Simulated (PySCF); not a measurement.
Electrostatic solvation of a mixed set.

All values: PBE0/pcSseg-1 (PySCF, non-relativistic), each on one gas-phase PBE0-D3(BJ)/def2-SVP geometry that isn't relaxed in the solvent. The solvent is an IEF-PCM continuum (van der Waals radii × 1.2). Specific hydrogen bonds and non-electrostatic terms are outside this model.

Question: Order them by E(solvent) − E(gas) in methanol (ε = 32.61), most negative first (kcal/mol).
A. `[CH3:1][C:2](=[O:3])[SiH2:4][SH:5]` with C1–C2–Si4–S5 -173°, C2–Si4–S5–H -6°
B. `[CH3:1][O:2][c:3]1[cH:4][cH:5][c:6]([CH:7]=[O:8])[cH:9][cH:10]1` with C1–O2–C3–C4 -1°, C5–C6–C7–O8 0° (p-anisaldehyde)
C. `[CH3:1][C:2](=[S:3])[SiH2:4][OH:5]` with C1–C2–Si4–O5 177°, C2–Si4–O5–H 3°

Answer: B (-7.6), A (-4.9), C (-4.3).

| SMILES | charge | ΔE (kcal/mol) | polarisation term (kcal/mol) | HOMO shift (eV) | dipole gas (D) | dipole solvent (D) | atoms |
| --- | --- | --- | --- | --- | --- | --- | --- |
| COc1ccc(C=O)cc1 | 0 | -7.6 | -8.9 | +0.03 | 4.08 | 5.10 | 18 |
| CC(=O)[SiH2]S | 0 | -4.9 | -5.9 | +0.06 | 3.31 | 4.41 | 11 |
| CC(=S)[SiH2]O | 0 | -4.3 | -5.0 | +0.09 | 2.57 | 3.36 | 11 |

The polarisation term is half the interaction of the solute with the induced surface charges.

Run times: 6 timed runs behind this (PBE0/pcSseg-1 NMR shielding; inputs of 11 to 18 atoms) needed 14 to 55 s of wall time each (median 22 s), on one thread of Arm Neoverse N1 (where recorded). Some hosts were shared with other jobs, which can slow a run.
